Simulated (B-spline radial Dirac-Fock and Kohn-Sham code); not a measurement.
Th⁺: non-radiative channels of the N6 vacancy

System: Th⁺ in the configuration 1s2 2s2 2p6 3s2 3p6 3d10 4s2 4p6 4d10 4f14 5s2 5p6 5d10 6s2 6p6 6d1 7s2.

The run's input, task.json:

```json
{"items": [{
  "Z": 90,
  "q": 1,
  "cfg": [[1, 0, 2], [2, 0, 2], [2, 1, 6], [3, 0, 2], [3, 1, 6], [3, 2, 10], [4, 0, 2], [4, 1, 6], [4, 2, 10], [4, 3, 14], [5, 0, 2], [5, 1, 6], [5, 2, 10], [6, 0, 2], [6, 1, 6], [6, 2, 1], [7, 0, 2]],
  "A": 232,
  "rrms": 5.7848,
  "do": ["binding", "quiet", "decay"],
  "holes": ["K", "L1", "L2", "L3", "M1", "M2", "M3", "M4", "M5", "N1", "N2", "N3", "N4", "N5", "N6", "N7"]
}]}
```

Command: `python xray_run.py task.json out`

These are calculated numbers from a radial B-spline solver; the model is one-electron (LDA, Dirac) transition rates at Dirac-Fock energies. Kinetic energies are configuration averages from the vacuum level; the two-hole energies are estimated from single-hole states.

```
transition  kinetic energy (eV)  width (meV)  share (%)
   N6-O3O4                26.07         19.5       16.9
   N6-O2P1                33.70         6.08        5.3
   N6-O3O5                34.33         15.4       13.4
   N6-O2P2                55.47         3.22        2.8
   N6-O2P3                64.41         6.18        5.4
   N6-O4O4                122.0         12.0       10.4
   N6-O4O5                128.8         18.6       16.1
   N6-O4P2                196.9         5.36        4.6
   N6-O5P2                203.6         4.16        3.6
   N6-O4P3                205.9         3.87        3.4
```

The listed channels hold 82 % of the non-radiative rate. Summed by principal shells, of 0.115 eV in all: NOO 59.3 %, NOP 38.0 %, NOQ 1.8 %, NPP 0.9 %.
